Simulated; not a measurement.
Gas-phase electronic energies from the program, PBE0-D4/def2-TZVP geometries. CCSD(T)/CBS is the MP2 limit (def2-TZVPP, def2-QZVPP) plus CCSD(T) − MP2 in def2-TZVPP, frozen cores. Functionals use def2-TZVPP. B3LYP here is the variant with VWN-RPA as its local correlation; programs differ in this. For Br outer-core shells are correlated without core-valence functions, which leaves a few kJ/mol of doubt a bond. Scalar relativity is left out up to krypton. Each species was taken in one conformer, which may not be the lowest.

Reaction (formal exchange of groups at the Al–Br bond): `[CH3][AlH][Br]` + `OC1BC1` → `[CH3][AlH][C]1(O)BC1` + HBr

```tsv
level	ΔE (kJ/mol)	difference from CCSD(T)/CBS
PBE-D4	137.5	-19.3
r2SCAN-D4	150.1	-6.7
PBE0-D4	151.9	-4.9
B3LYP-D4	157.3	0.5
ωB97X-V	161.4	4.6
ωB97M-V	155.1	-1.7
B2PLYP	163.1	6.3
PBE	143.3	-13.5
r2SCAN	151.9	-4.9
PBE0	157.1	0.3
B3LYP	166.4	9.6
HF/def2-TZVPP	209.1	52.3
MP2/def2-TZVPP	156.5	-0.3
SCS-MP2/def2-TZVPP	163.1	6.3
CCSD/def2-TZVPP	164.1	7.3
CCSD(T)/def2-TZVPP	153.9	-2.9
HF/def2-QZVPP	207.8	51.0
MP2/def2-QZVPP	157.7	0.9
SCS-MP2/def2-QZVPP	164.6	7.8
HF/CBS(def2)	207.6	50.8
MP2/CBS(def2)	159.4	2.6
CCSD/CBS(def2)	167.0	10.2
CCSD(T)/CBS	156.8	0
```

Largest T1 diagnostic among the species: 0.014.

The D4 term adds −9.0 kJ/mol with B3LYP and −5.1 kJ/mol with PBE0; it sums over pairs of atoms, weighted by their polarisabilities, and B3LYP, whose exchange is more repulsive, gets the larger term. From PBE to PBE0 (25 % exact exchange), in def2-TZVPP and without D4, ΔE moves by +13.8 kJ/mol.

CCSD(T)/CBS has its own doubt, a few kJ/mol and more with outer-core shells, so smaller differences from it don't rank the levels.

Wall times of runs on species here (2 to 14 atoms): PBE-D4/def2-TZVPP single point (4 runs), 0.55 to 3.1 s each on 2 to 4 threads; PBE0-D4/def2-TZVP vibrational analysis (3 runs), 3.5 s to 1.7 min each on 2 threads. They ran on various AMD EPYC, Arm Neoverse and Intel Xeon processors. The hosts were shared, so the times are rough. The program was a development build.
